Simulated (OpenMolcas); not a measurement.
V3+: ligand-field states by method

V3+ with 6 ligands (cyanide (C-bound)) in octahedral coordination (Oh) at 2.02 Å. A charge of +0.5 e stands 2.4 Å behind each ligand. Ligand basis ANO-RCC-VDZP.

```yaml
Program: OpenMolcas
Basis: ANO-RCC-VDZP [5s4p2d1f]
Scalar_Hamiltonian: DKH2, point nucleus
Active_space: 2 electrons in 5 orbitals (3d)
State_averaging: 2S+1 = 3 even, 10 roots; 2S+1 = 1 even, 15 roots
Spin-orbit_coupling: state interaction with AMFI integrals over the reference wave functions
```

I. CASSCF
II. SS-CASPT2, IPEA 0.25 Eh, imaginary shift 0.1 Eh (closed shells correlated: 3s 3p and the ligand valence shells)

Spin-free states (labels of O, the rotations of Oh) in cm-1, each column counted from its own energy of the first state listed:

```csv
State,Degeneracy,I,II
3T1,3,0,0
1T2,3,11778,7100
1E,2,12025,7470
1A1,1,26442,18070
3T2,3,28294,32610
3T1,3,39143,40760
1T2,3,40874,40160
1T1,3,44188,44200
3A2,1,58407,66320
1E,2,71965,76250
1A1,1,86860,87020
```

From I to II, I's first state of the same spin (3T2) moves from 28294 to 32610 cm-1, by about +4300 cm-1.

From I to II, I's first state of another spin (1T2) moves from 11778 to 7100 cm-1, by about -4700 cm-1.

I: A least-squares ligand-field fit to the states below 45000 cm-1, each weighted by its degeneracy and with a free common offset, gives 10Dq = 29672 cm-1, B = 862 cm-1 and C = 2936 cm-1 (C/B = 3.41), with an rms deviation of 182 cm-1. 

χT at 300 K: I 0.95, II 0.95 cm3 K/mol.

Roots that are degenerate in the reference are averaged as groups; the widest CASPT2 spread within a group is 320 cm-1 (the 3-fold group of multiplicity 1 near 44200 cm-1 above the lowest state of its run, II). Shifts and gaps below about the spread of the groups concerned are not significant. Over all roots computed the reference weight is 0.55 to 0.56 in II; a low but even weight reflects the number of correlated electrons. An orbital triplet at a regular site is open to Jahn-Teller coupling, which can distort the site and quench the lowest spin-orbit gaps and is left out. The least metal-like active orbital is 82 % on the metal (Löwdin) and no ligand orbital is active, so the numbers are rough. Ligand-to-metal charge-transfer states are missing. With cyanide B can be far above the real value. With no ligand orbital active B as a rule stays too high, so bands that hang on it stand too high and its fall with covalency is understated. No π* orbital is active, which lowers the field, and the bond length is a model value, so 10Dq can be off either way by tens of per cent, and charge-transfer states below the high d-d states are missing. Without dynamic correlation the repulsion within the d shell is too large (B by tens of per cent), so at a given field states of lower spin stand too high (holds for I). With one d shell and no ligand orbital active, 10Dq can be off by a tenth or more (holds for II). No measured value stands beside these numbers; the geometry was imposed, not optimised, and the real ion may take another.

Cost: of two timed runs behind this (inputs of 13 atoms), the shorter took 45 s of wall time and the longer 4.6 min, on one thread of Arm Neoverse V1. Launch command: `OMP_NUM_THREADS=1 MOLCAS_MEM=2457 MOLCAS_PROJECT=a pymolcas a.inp > a.log`. The hosts were shared with other jobs, which can slow a run.
